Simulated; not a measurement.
Neutral roentgenium inside a hard spherical wall (all orbitals vanish at R), configuration held at [Rn] 5f14 6d10 7s1 and not refilled when levels cross. Method: scalar-relativistic Kohn-Sham, LDA (Slater exchange, VWN5 correlation), spin-polarised, spherical densities, finite nucleus; open shells are filled with parallel spins first (spin-orbit coupling, left out, can overturn this in heavy ions); Fermi nuclear charge, rms radius 6.05 fm (estimated from 0.836 A^(1/3) + 0.57 fm); computed with a radial shooting solver on a logarithmic mesh with Libxc functionals. Eigenvalues in eV for spin up, with the zero of energy where the potential of the charges vanishes at infinity; a dash marks a level that is unbound or too diffuse for the functional's potential to be trusted. A positive occupied level is held by the wall or, in an anion where self-interaction has pushed it up, behind a barrier. The pressure on the wall is -dE/dV.

| R (bohr) | E (hartree) | kinetic (hartree) | e(5f) | e(6p) | e(7s) | e(6d) | e(7p, empty) | e(7d, empty) | pressure (GPa) |
|---|---|---|---|---|---|---|---|---|---|
| free | -45759.6033 | 60047.678 | -63.308 | -56.496 | -8.848 | -6.767 | -1.029 | - | 0 |
| 12 | -45759.6033 | 60047.678 | -63.307 | -56.496 | -8.848 | -6.766 | -0.997 | 2.251 | < 0.0001 |
| 7 | -45759.5998 | 60047.714 | -63.126 | -56.320 | -8.704 | -6.610 | -0.152 | 6.756 | 0.254 |
| 6 | -45759.5872 | 60047.816 | -62.708 | -55.921 | -8.356 | -6.256 | 0.906 | 9.998 | 1.60 |
| 5 | -45759.5274 | 60048.220 | -61.392 | -54.684 | -7.186 | -5.152 | 3.592 | 16.525 | 11.2 |
| 4 | -45759.2212 | 60049.919 | -57.292 | -50.948 | -3.061 | -1.667 | 11.384 | 31.817 | 93.3 |
| 3.5 | -45758.7035 | 60052.450 | -52.658 | -46.861 | 2.345 | 2.445 | 20.694 | 47.629 | 302 |
| 2 | -45739.8389 | 60131.428 | 5.413 | 5.936 | 116.93 | 70.186 | 183.84 | 260.42 | 29400 |

Timing: 8 timed runs behind this needed 0.43 to 0.52 s of wall time each (median 0.46 s), on one thread (processor not recorded).
